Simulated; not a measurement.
The rutherfordium ion Rf+, 103 electrons, occupied as [Rn] 5f14 6d1 7s2.

Method: Dirac Kohn-Sham, PBE, spin-unpolarised, spherical densities, point nucleus; open shells fill j = l - 1/2 first; computed with a radial shooting solver on a logarithmic mesh with Libxc functionals.

Energy parts (eV):
total: -1055223.99
kinetic: 1416157.92
electron-nucleus: -2839264.56
Hartree: 384390.62
exchange-correlation: -16507.97

Orbitals (lengths in bohr, moments of r in powers of bohr; <r^-3> diverges for s and p1/2):
| orbital | occ. | eigenvalue (eV) | <r^2> | <1/r> | <r^-3> | <r^4> |
|---|---|---|---|---|---|---|
| 1s1/2 | 2 | -157793.1 | 0.0001798 | 158.3 | - | 9.753e-08 |
| 2s1/2 | 2 | -30961.92 | 0.002595 | 41.24 | - | 0.00001235 |
| 2p1/2 | 2 | -29938.41 | 0.001733 | 40.98 | - | 6.779e-06 |
| 2p3/2 | 4 | -22727.89 | 0.002888 | 26.31 | 55700 | 0.00001647 |
| 3s1/2 | 2 | -8113.217 | 0.01696 | 14.67 | - | 0.0004408 |
| 3p1/2 | 2 | -7654.460 | 0.01505 | 14.52 | - | 0.0003658 |
| 3p3/2 | 4 | -5940.115 | 0.02106 | 10.61 | 14600 | 0.0006949 |
| 3d3/2 | 4 | -5263.206 | 0.01555 | 10.51 | 2630 | 0.0004256 |
| 3d5/2 | 6 | -4945.842 | 0.01710 | 9.847 | 1863 | 0.0005053 |
| 4s1/2 | 2 | -2216.289 | 0.07693 | 6.267 | - | 0.008466 |
| 4p1/2 | 2 | -2003.709 | 0.07566 | 6.135 | - | 0.008380 |
| 4p3/2 | 4 | -1530.175 | 0.1007 | 4.802 | 4121 | 0.01469 |
| 4d3/2 | 4 | -1208.654 | 0.09712 | 4.632 | 715.3 | 0.01439 |
| 4d5/2 | 6 | -1127.010 | 0.1045 | 4.396 | 490.4 | 0.01660 |
| 4f5/2 | 6 | -703.4670 | 0.09259 | 4.168 | 129.6 | 0.01470 |
| 4f7/2 | 8 | -680.2702 | 0.09595 | 4.079 | 119.0 | 0.01572 |
| 5s1/2 | 2 | -530.8182 | 0.3084 | 2.859 | - | 0.1326 |
| 5p1/2 | 2 | -441.5186 | 0.3266 | 2.738 | - | 0.1511 |
| 5p3/2 | 4 | -314.6809 | 0.4351 | 2.222 | 1095 | 0.2689 |
| 5d3/2 | 4 | -187.5434 | 0.5148 | 2.005 | 165.6 | 0.3956 |
| 5d5/2 | 6 | -169.0888 | 0.5579 | 1.908 | 111.0 | 0.4660 |
| 5f5/2 | 6 | -26.8529 | 1.037 | 1.427 | 17.51 | 2.147 |
| 5f7/2 | 8 | -23.8706 | 1.110 | 1.383 | 15.56 | 2.515 |
| 6s1/2 | 2 | -85.1680 | 1.455 | 1.196 | - | 3.044 |
| 6p1/2 | 2 | -57.5652 | 1.783 | 1.069 | - | 4.730 |
| 6p3/2 | 4 | -37.0014 | 2.650 | 0.8441 | 162.2 | 10.67 |
| 6d3/2 | 1 | -9.9021 | 6.591 | 0.5430 | 10.42 | 79.37 |
| 6d5/2 | 0 | -8.8082 | 7.638 | 0.5025 | 6.313 | 106.8 |
| 7s1/2 | 2 | -12.4062 | 10.34 | 0.4150 | - | 160.3 |

The highest occupied level is 6d3/2 at -9.902 eV. For comparison, the ionisation energy in NIST's Atomic Spectra Database is 14.35 eV (theoretical). In exact Kohn-Sham theory the highest level is minus the ionisation energy, but local and semilocal functionals leave it too shallow, through self-interaction and a potential that decays too fast; potentials with the right tail come closer. Summed over all electrons, <r^2> = 71.25 bohr^2, which gives a Langevin (diamagnetic) susceptibility term of -56.4 x 10^-6 cm^3/mol. The density falls to 0.001 e/bohr^3 at r = 4.55 bohr.

Beside tabulated values, note that spin-unpolarised runs miss the spin-polarisation part of the exchange energy of open shells.

Cost: the calculation behind this took 0.24 s of wall time on one thread (processor not recorded).
